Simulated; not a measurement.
Program: an electronic-structure code. Geometries: PBE0-D4/def2-TZVP. ΔE: electronic, gas phase. CCSD(T)/CBS is the MP2 limit (def2-TZVPP, def2-QZVPP) plus CCSD(T) − MP2 in def2-TZVPP, frozen cores. This one scheme is used for every species. Functionals use def2-TZVPP. B3LYP here is the variant with VWN-RPA as its local correlation; programs differ in this. For Br outer-core shells are correlated without core-valence functions, which leaves a few kJ/mol of doubt a bond. Scalar relativity is left out up to krypton. One conformer a species, not always the lowest.

`NBCBr` + CH₃NH₂ → `CNBCBr` + NH₃  (ligand exchange at a B–N bond)

`NBCBr`:

```xyz
9

N     0.578   -0.161   -1.305
B     0.083    0.616   -0.277
C    -0.463    0.002    1.064
Br   -0.388   -1.946    1.163
H     0.608   -1.168   -1.239
H     0.931    0.216   -2.166
H     0.062    1.810   -0.394
H    -1.509    0.267    1.227
H     0.098    0.365    1.927
```

CH₃NH₂:

```xyz
7

C    -0.075    0.397   -0.400
N     0.413   -0.483    0.649
H    -1.103    0.202   -0.738
H     0.582    0.322   -1.270
H    -0.029    1.432   -0.054
H     0.388   -1.448    0.344
H    -0.177   -0.421    1.469
```

`CNBCBr`:

Z-matrix (Å, degrees):
```
C
N 1 1.444
H 1 1.089 2 110.1
H 1 1.094 2 111.5 3 120.2
H 1 1.094 2 111.1 3 -119.0
B 2 1.387 1 128.8 3 0.8
H 2 1.008 1 113.5 3 176.8
C 6 1.578 2 122.7 1 -2.4
H 6 1.198 2 117.5 1 176.8
Br 8 1.962 6 105.2 2 91.4
H 8 1.088 6 113.7 2 -154.0
H 8 1.088 6 116.9 2 -25.4
```

NH₃:

Cartesian coordinates in Å:
```
N 0.057 0.054 -0.271
H -0.933 0.130 -0.071
H 0.341 -0.881 -0.005
H 0.535 0.697 0.347
```

```json
{"level": "PBE-D4", "ΔE (kJ/mol)": "-0.5", "difference from CCSD(T)/CBS": "2.0"}
{"level": "r2SCAN-D4", "ΔE (kJ/mol)": "0.7", "difference from CCSD(T)/CBS": "3.2"}
{"level": "PBE0-D4", "ΔE (kJ/mol)": "0.6", "difference from CCSD(T)/CBS": "3.1"}
{"level": "B3LYP-D4", "ΔE (kJ/mol)": "-0.9", "difference from CCSD(T)/CBS": "1.6"}
{"level": "ωB97X-V", "ΔE (kJ/mol)": "1.6", "difference from CCSD(T)/CBS": "4.1"}
{"level": "ωB97M-V", "ΔE (kJ/mol)": "1.2", "difference from CCSD(T)/CBS": "3.7"}
{"level": "B2PLYP", "ΔE (kJ/mol)": "1.1", "difference from CCSD(T)/CBS": "3.6"}
{"level": "PBE", "ΔE (kJ/mol)": "2.8", "difference from CCSD(T)/CBS": "5.3"}
{"level": "r2SCAN", "ΔE (kJ/mol)": "1.9", "difference from CCSD(T)/CBS": "4.4"}
{"level": "PBE0", "ΔE (kJ/mol)": "3.7", "difference from CCSD(T)/CBS": "6.2"}
{"level": "B3LYP", "ΔE (kJ/mol)": "4.1", "difference from CCSD(T)/CBS": "6.6"}
{"level": "HF/def2-TZVPP", "ΔE (kJ/mol)": "6.3", "difference from CCSD(T)/CBS": "8.8"}
{"level": "MP2/def2-TZVPP", "ΔE (kJ/mol)": "-3.8", "difference from CCSD(T)/CBS": "-1.3"}
{"level": "SCS-MP2/def2-TZVPP", "ΔE (kJ/mol)": "-2.7", "difference from CCSD(T)/CBS": "-0.2"}
{"level": "CCSD/def2-TZVPP", "ΔE (kJ/mol)": "-1.6", "difference from CCSD(T)/CBS": "0.9"}
{"level": "CCSD(T)/def2-TZVPP", "ΔE (kJ/mol)": "-3.2", "difference from CCSD(T)/CBS": "-0.7"}
{"level": "HF/def2-QZVPP", "ΔE (kJ/mol)": "6.2", "difference from CCSD(T)/CBS": "8.7"}
{"level": "MP2/def2-QZVPP", "ΔE (kJ/mol)": "-3.4", "difference from CCSD(T)/CBS": "-0.9"}
{"level": "SCS-MP2/def2-QZVPP", "ΔE (kJ/mol)": "-2.3", "difference from CCSD(T)/CBS": "0.2"}
{"level": "HF/CBS(def2)", "ΔE (kJ/mol)": "6.2", "difference from CCSD(T)/CBS": "8.7"}
{"level": "MP2/CBS(def2)", "ΔE (kJ/mol)": "-3.1", "difference from CCSD(T)/CBS": "-0.6"}
{"level": "CCSD/CBS(def2)", "ΔE (kJ/mol)": "-0.9", "difference from CCSD(T)/CBS": "1.6"}
{"level": "CCSD(T)/CBS", "ΔE (kJ/mol)": "-2.5", "difference from CCSD(T)/CBS": "0"}
```

Largest T1 diagnostic among the species: 0.010.

In def2-TZVPP, CCSD(T) changes the Hartree–Fock value by −9.5 kJ/mol (the triples alone add −1.6 kJ/mol) and MP2 changes it by −10.1 kJ/mol. The D4 term adds −5.0 kJ/mol with B3LYP and −3.1 kJ/mol with PBE0; it sums over pairs of atoms, weighted by their polarisabilities, and B3LYP, whose exchange is more repulsive, gets the larger term.

CCSD(T)/CBS has its own doubt, a few kJ/mol and more with outer-core shells, so smaller differences from it don't rank the levels.

Wall times of runs on species here (4 to 12 atoms): PBE-D4/def2-TZVPP single point (4 runs), 1.1 to 3.2 s each on 2 to 4 threads; B3LYP-D4/def2-TZVPP single point (4 runs), 0.83 to 6.5 s each on 2 to 4 threads; B97M-V/def2-TZVPP single point (3 runs), 1.2 to 6.5 s each on 2 to 4 threads; CCSD(T)/def2-QZVPP single point, 10 s on 2 threads; MP2/def2-QZVPP single point (3 runs), 4.9 to 40 s each on 2 to 4 threads; CCSD(T)/def2-TZVPP single point (4 runs), 1.6 s to 7.2 min each on 2 to 4 threads. They ran on AMD EPYC 7R13 or Arm Neoverse V1 (where recorded). Some hosts were shared, and the program was a development build.
